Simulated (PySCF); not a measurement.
CH9AsOSi2Zn

The system: CH9AsOSi2Zn, a small molecule; neutral, singlet. The structure, one conformer, was relaxed in the gas phase by PBE0-D3(BJ)/def2-SVP. No frequency run checks that it is a minimum.

SMILES: [CH3][Zn][O][As]([SiH3])[SiH3]

Coordinates in Å:
```
Si1     0.143    1.802   -1.501
As2     1.285    1.907    0.587
Si3    -0.720    1.407    1.774
O4      1.856    0.216    0.536
Zn5     0.948   -1.279    0.091
C6      0.162   -2.981   -0.353
H7     -0.894    2.858   -1.724
H8     -0.508    0.445   -1.559
H9      1.140    1.856   -2.613
H10    -1.789    2.451    1.697
H11    -1.243    0.116    1.201
H12    -0.392    1.150    3.210
H13     0.812   -3.812   -0.039
H14     0.001   -3.061   -1.439
H15    -0.812   -3.097    0.146
```

Shieldings: GIAO PBE0/pcSseg-1. Shifts are against computed references at the same level: C TMS (σ 184.4 ppm), H TMS (σ 31.27 ppm), Si TMS (σ 352.0 ppm). Core levels by delta-SCF with SCAN, pcX-2 on the ionised atom and pcseg-1 elsewhere, spin-free X2C (2p3/2 is the spin-free 2p value less a third of a first-order spin-orbit splitting); from the vacuum level, for chosen atoms.

**Question.** Give the NMR and core-level values of the distinct atoms.

**Answer.** 
| atoms | bonded to | σ (ppm) | δ (ppm) | core level (eV) |
| --- | --- | --- | --- | --- |
| Si1 | 1 As + 3 H | 399.3 | -47.3 | 2p3/2 106.42 |
| As2 | 1 O + 2 Si | 1284.7 | - | - |
| Si3 | 1 As + 3 H | 399.8 | -47.8 | 2p3/2 106.42 |
| O4 | 1 As + 1 Zn | 363.2 | - | 1s 536.15 |
| Zn5 | 1 C + 1 O | 1650.4 | - | - |
| C6 | 1 Zn + 3 H | 198.0 | -13.6 | 1s 289.95 |
| H7 H8 H9 | 1 Si | 27.03 | 4.24 | - |
| H10 H11 H12 | 1 Si | 27.03 | 4.24 | - |
| H13 H14 H15 | 1 C | 31.42 | -0.16 | - |

Values are those of this one static structure, with the three H of a rotating XH3 group averaged; atoms that internal rotation interchanges would show their mean in an NMR spectrum.

**Question.** By CAM-B3LYP/def2-SVPD (TDDFT singlets, Tamm-Dancoff triplets, ionisation by delta-SCF), where does absorption start, and what does vertical ionisation take?

**Answer.** The lowest singlet lies at 4.44 eV (f 0.005), the strongest of the first 6 at 6.03 eV (f 0.063), the lowest triplet at 3.88 eV; vertical ionisation takes 8.50 eV.

Shieldings and excitations lack spin-orbit coupling, which matters at and next to atoms heavier than Zn.

Run times: 3 timed runs behind this (inputs of 15 atoms) needed 57 s to 5.3 min of wall time each, on one thread of Arm Neoverse V2. Among them: PBE0/pcSseg-1 NMR shielding, 65 s; TDDFT CAM-B3LYP/def2-SVPD, 5.3 min. This isn't a like-for-like benchmark. The hosts were shared with other jobs.
